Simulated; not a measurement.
```yaml
crystal:
  periodic: [false, false, false]
  atoms:
    - {symbol: B, position_ang: [-0.589842, 0.398172, 0.379106]}
    - {symbol: B, position_ang: [0.588910, -0.399740, -0.378868]}
    - {symbol: As, position_ang: [-1.248410, 0.523039, -1.332464]}
    - {symbol: As, position_ang: [-0.539842, 0.698172, 0.429106]}
basis:
  gaussian: {orbitals: def2-SVP}
total_charge: 1
magnetization: {spin_polarized: true, initial_magnetization: 1}
hamiltonian: {xc: {name: PBE0}, dispersion: d3bjatm}
scf: {omitted_lower_state_checks: [starts]}
```

```sh
$ dft run in.yaml --threads 2 --pin off --events-out ev --progress --plain --max-ram 4352MiB
```

Output, abridged:

```
Functional definition: PBE0
928 factors; integrals over basis functions are off by at most 3.7e-4 eV
mean field evaluation 1: about -121509.3798 eV, gradient 5.9e1 eV
mean field evaluation 2: about -121495.3247 eV, gradient 5.8e1 eV
mean field evaluation 4: about -121518.3245 eV, gradient 1.1e1 eV
mean field evaluation 8: about -121519.0004 eV, gradient 2.4e-1 eV
mean field evaluation 16: about -121519.3190 eV, gradient 9.3e-3 eV
mean field evaluation 32: about -121519.3190 eV, gradient 7.9e-5 eV
mean field -121519.31900170 eV, -4465.7526045596 hartree, gradient 3.3e-5 eV, S^2 0.759587; 0 other end points of the search recorded, 0 dependent functions left out
reference -121519.31902232 eV, -4465.7526053174 hartree; 38, 37 occupied and 54, 55 virtual orbitals, 928 factors
Total energy: -121519.44053027 eV, -4465.7570706524 hartree
Checks for a lower state left out: starts
```

In this input one atom was put on top of another. The run converged. The result belongs to that input, not to the species as meant.

Cost: the calculation behind this (4 atoms in its input) needed 6.5 s on 2 threads of Intel Xeon Platinum 8259CL. The host was shared, and the program was a development build.
